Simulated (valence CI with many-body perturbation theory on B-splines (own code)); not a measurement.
Fl L: key properties

Calculated by valence CI with perturbative core correlation (CI+MBPT): five valence electrons over a frozen Dirac-Fock core [Kr] 4d10 4f14, radial functions for each j: 9 s, 9 p, 8 d, 6 f, 3 g, 1 h, with the one-electron correlation potential Σ1 (screened to all orders), the two-electron term Σ2, the three-electron term Σ3, Breit, model QED; selected single and double excitations, second order for the rest, scaled by the run's own slope (own B-spline code, finite nucleus).

No measured spectrum was set against this ion. As an estimate, large intervals hold to a few tenths of a per cent, small ones and those within an open d or f shell to about a per cent. The list stops below the first excitations out of the core. The start configuration was taken from a lighter ion of the sequence.

Levels are named by their leading jj configuration (3d3/2^4 stands for four electrons in 3d with j = 3/2), which in mixed levels can hold well under half, so a name can repeat and another be missing.

Rates and lifetimes use the calculated energies. Strong lines usually hold to 10 to 20 %, long lifetimes can be off by a factor of two.

What is the ground level?

(5s^2 5p1/2^2 5p3/2) J=3/2, composition 49 % 5s²5p³ ²P° + 27 % 5s²5p³ ²D° + 23 % 5s²5p³ ⁴S°, g = 1.337.

Among levels below 3163300 cm⁻¹, which E1 lines absorb most strongly from the ground level?

to (5s^2 5p1/2^2 5d5/2) J=5/2 at 5.323 nm, f = 0.603; to (5s^2 5p1/2^2 5d3/2) J=3/2 at 7.020 nm, f = 0.0471.

How well does LS coupling describe the low levels?

Among the lowest 6 levels the leading LS term, summed over configurations, holds 64 % on average. For single configurations the figures are 64 % in LS and 100 % in jj coupling. Terms mix most in the J = 5/2 level at 1878700 cm⁻¹, where the leading one holds 36 %.

Where does the other parity begin?

At (5s^2 5p1/2^2 5d3/2) J=3/2, 1424600 cm⁻¹.

What is the ionisation energy?

2125.3 eV.

Time and hardware: the calculation behind this took 2.4 min of wall time on one thread of Arm Neoverse N1. The host was shared, so the time is rough.
